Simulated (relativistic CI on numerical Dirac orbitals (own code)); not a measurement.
**Forbidden lines of Es XII**

Computed by Dirac-Coulomb-Breit CI, KLI orbitals optimised for each configuration, a model potential for QED, unscaled Slater integrals (own radial code, finite nucleus).

Configuration list (outside the closed core [Xe] 4f14 5d10): 5f6 6s2 6p2, 5f8 6s2, 5f8 6s 6p, 5f7 6s2 7s, 5f6 6s2 7s2. The list is cut by size and lacks configurations that can hold low levels.

```
λ vac (Å)                  Lower                  Upper  Type   A (s⁻¹)  log gf
   1494.5   5f6 6s2 6p2 5D_0 [1]  5f6 6s2 6p2 5F_1 [34]    M1  6.97e+01   -7.15
   2072.0   5f6 6s2 6p2 7F_2 [3]  5f6 6s2 6p2 5G_3 [31]    M1  1.41e+02   -6.20
   2305.2   5f6 6s2 6p2 7F_3 [4]  5f6 6s2 6p2 5G_4 [33]    M1  1.28e+02   -6.04
   2326.4   5f6 6s2 6p2 7F_2 [3]  5f6 6s2 6p2 5G_2 [23]    M1  4.59e+01   -6.73
   2356.0   5f6 6s2 6p2 7F_3 [4]  5f6 6s2 6p2 5G_3 [31]    M1  5.02e+01   -6.53
   2500.8   5f6 6s2 6p2 7F_3 [4]  5f6 6s2 6p2 5D_3 [25]    M1  3.81e+01   -6.60
   2573.5   5f6 6s2 6p2 7F_4 [5]  5f6 6s2 6p2 5G_4 [33]    M1  8.71e+01   -6.11
   2584.4   5f6 6s2 6p2 7F_4 [5]  5f6 6s2 6p2 5K_5 [32]    M1  7.16e+01   -6.10
   2668.9   5f6 6s2 6p2 7F_4 [5]  5f6 6s2 6p2 5I_5 [30]    M1  2.78e+01   -6.49
   2690.5   5f6 6s2 6p2 7F_3 [4]  5f6 6s2 6p2 5G_2 [23]    M1  1.92e+02   -5.98
   2695.6   5f6 6s2 6p2 7F_1 [2]  5f6 6s2 6p2 5G_2 [11]    M1  2.47e+02   -5.87
   2722.3   5f6 6s2 6p2 7F_0 [6]  5f6 6s2 6p2 5F_1 [34]    M1  3.16e+02   -5.98
   2819.7   5f6 6s2 6p2 7F_4 [5]  5f6 6s2 6p2 5D_3 [25]    M1  4.13e+02   -5.46
   2826.5   5f6 6s2 6p2 7F_5 [7]  5f6 6s2 6p2 5K_5 [32]    M1  7.83e+01   -5.99
   2936.0   5f6 6s2 6p2 7F_5 [7]  5f6 6s2 6p2 5K_6 [29]    M1  8.98e+01   -5.82
   3063.6   5f6 6s2 6p2 7F_6 [8]  5f6 6s2 6p2 5H_7 [27]    M1  4.06e+01   -6.07
   3180.0   5f6 6s2 6p2 7F_2 [3]  5f6 6s2 6p2 5H_3 [12]    M1  1.55e+02   -5.78
   3404.7   5f6 6s2 6p2 7F_2 [3]  5f6 6s2 6p2 5G_2 [11]    M1  8.27e+01   -6.14
   3532.3   5f6 6s2 6p2 7F_3 [4]  5f6 6s2 6p2 5I_4 [15]    M1  8.72e+01   -5.83
   3546.4   5f6 6s2 6p2 7F_6 [8]  5f6 6s2 6p2 5G_5 [21]    M1  1.24e+02   -5.59
   3582.3   5f6 6s2 6p2 7F_5 [7]  5f6 6s2 6p2 5G_4 [20]    M1  4.75e+01   -6.08
   3585.4   5f6 6s2 6p2 7F_3 [4]  5f6 6s2 6p2 5D_2 [14]    M1  2.68e+02   -5.59
   3901.9   5f6 6s2 6p2 7F_3 [4]  5f6 6s2 6p2 5H_3 [12]    M1  1.05e+02   -5.78
   4102.0   5f6 6s2 6p2 7F_6 [8]  5f6 6s2 6p2 5L_6 [17]    M1  2.19e+01   -6.14
   4139.2   5f6 6s2 6p2 7F_2 [3]  5f6 6s2 6p2 5D_1 [10]    M1  4.10e+02   -5.50
   4204.0   5f6 6s2 6p2 7F_4 [5]  5f6 6s2 6p2 5I_4 [15]    M1  1.33e+02   -5.50
   4240.5   5f6 6s2 6p2 5L_6 [9]  5f6 6s2 6p2 5K_6 [29]    M1  3.28e+01   -5.94
   4293.7   5f6 6s2 6p2 7F_4 [5]  5f6 6s2 6p2 5K_5 [13]    M1  4.36e+01   -5.88
   4617.7  5f6 6s2 6p2 5D_1 [10]  5f6 6s2 6p2 5D_0 [26]    M1  5.43e+02   -5.76
   4821.6   5f6 6s2 6p2 7F_1 [2]   5f6 6s2 6p2 7F_0 [6]    M1  5.83e+02   -5.69
   4907.8  5f6 6s2 6p2 5G_2 [11]  5f6 6s2 6p2 5F_1 [34]    M1  1.87e+02   -5.69
   4957.1   5f6 6s2 6p2 7F_6 [8]  5f6 6s2 6p2 5L_7 [16]    M1  5.76e+01   -5.50
   5006.1   5f6 6s2 6p2 7F_5 [7]  5f6 6s2 6p2 5K_5 [13]    M1  1.26e+02   -5.28
   5293.3  5f6 6s2 6p2 5G_2 [11]  5f6 6s2 6p2 5G_3 [31]    M1  1.76e+02   -5.29
   5946.5  5f6 6s2 6p2 5H_3 [12]  5f6 6s2 6p2 5G_3 [31]    M1  8.90e+01   -5.48
   6485.4  5f6 6s2 6p2 5H_3 [12]  5f6 6s2 6p2 5I_4 [28]    M1  6.71e+01   -5.42
   6492.0  5f6 6s2 6p2 5K_5 [13]  5f6 6s2 6p2 5K_5 [32]    M1  1.33e+02   -5.03
   6994.6   5f6 6s2 6p2 5L_6 [9]  5f6 6s2 6p2 5L_6 [17]    M1  1.60e+02   -4.82
   7100.2  5f6 6s2 6p2 5K_5 [13]  5f6 6s2 6p2 5K_6 [29]    M1  3.02e+01   -5.53
   7309.2  5f6 6s2 6p2 5I_4 [15]  5f6 6s2 6p2 5I_5 [30]    M1  5.39e+01   -5.32
   8020.7  5f6 6s2 6p2 5L_7 [16]  5f6 6s2 6p2 5H_7 [27]    M1  3.60e+01   -5.28
   9909.3   5f6 6s2 6p2 5L_6 [9]  5f6 6s2 6p2 5L_7 [16]    M1  3.45e+01   -5.12
   9918.9   5f6 6s2 6p2 7F_6 [8]   5f6 6s2 6p2 5L_6 [9]    M1  5.32e+01   -4.99
  10592.8   5f6 6s2 6p2 5D_0 [1]   5f6 6s2 6p2 7F_1 [2]    M1  5.74e+01   -5.54
  12942.6   5f6 6s2 6p2 7F_1 [2]   5f6 6s2 6p2 7F_2 [3]    M1  4.34e+01   -5.26
```

Terms are leading LS components. Brackets give the number of a level in order of energy, since labels repeat. The list gives strong lines, with weight on those to low levels, among the lowest 400 of 8843 levels, so that lines to higher ones, which can be the strongest, are missing. Levels whose partners in the same complex of configurations lie outside the list can be far off, and so can their lines. Rates are taken at the computed energies, electric ones in the length gauge.

At this charge energies of transitions that change n are usually good to better than 1 %, and those within a shell (Δn = 0) to a few per cent. Terms inside the open d or f shell come out 10 to 20 % too wide with unscaled integrals. Levels and lines within the n = 5 or 6 shells can be off by up to 10 % or somewhat more, and those that change n by about 2 %, since core polarisation is missing.

LS names give the leading component of a level, which can be under half, so a name can repeat, a term be missing and a line seem to break the LS rules.

The run behind this took 40 s (wall time) on one thread (processor not recorded).
